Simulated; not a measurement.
Cl2In (SMILES [Cl][In][Cl]), doublet, geometry from GFN2-xTB (such geometries of metal compounds can be far from the true shape) (the spin is typed, not shown lowest) (core potentials on In).

Here is a job for the program.
Input:
```yaml
crystal:
  periodic: [false, false, false]
  atoms:
    - {symbol: In, position_ang: [0.34757531, -0.02025724, 0.39100460]}
    - {symbol: Cl, position_ang: [1.00831653, 0.38636565, -1.88660393]}
    - {symbol: Cl, position_ang: [-2.01015125, -0.32797714, 0.75959066]}
basis:
  gaussian:
    orbitals: def2-SVP
hamiltonian:
  xc: {name: wB97M-V}
magnetization: {spin_polarized: true, initial_magnetization: 1}
accuracy: high
```

Give the <S^2> at the level WB97M-V/def2-SVP run with an electronic-structure code.

0.756

What total energy does WB97M-V/def2-SVP give?

-1110.229933 Ha
